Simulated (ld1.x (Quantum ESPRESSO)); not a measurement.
## PW91 ultrasoft dataset for Co, scalar-relativistic all-electron reference.

* Element: cobalt
* Generator: ld1.x (Quantum ESPRESSO) 7.5
* Type: ultrasoft
* Functional: PW91
* Relativity: scalar-relativistic
* Frozen core: [Ar]
* Valence charge: 9
* Reference configuration: 3d7 4s2 4p0
* Partial waves: 4s (bound): rcut 1.40, rcutus 1.80 bohr; 4s channel at 1.25 Ry: rcut 1.40, rcutus 1.80 bohr; 4p (bound, empty): rcut 2.55, rcutus 3.55 bohr; 4p channel at 0.25 Ry: rcut 2.55, rcutus 3.55 bohr; 3d (bound): rcut 1.20, rcutus 1.60 bohr; 3d channel at -0.1 Ry: rcut 1.20, rcutus 1.60 bohr
* Local potential: all-electron potential smoothed inside 3.00 bohr (lloc = -2)
* Core correction: a·sin(br)/r model core inside 1.35 bohr
* Augmentation charge: built from norm-conserving waves at rcut, not smoothed further

Question: Does the generator finish with these settings?

Answer: No. ld1.x (Quantum ESPRESSO) 7.5 stopped with "run_pseudo: Errors in PS-KS equation": the pseudo-atom solver did not find the valence states with the expected number of nodes, which is the usual sign of a ghost state. Before that it printed "Warning: n=1, l=0 expected 0 nodes, found 1".

The calculation behind this lasted 0.61 s of wall time on one thread (processor not recorded).
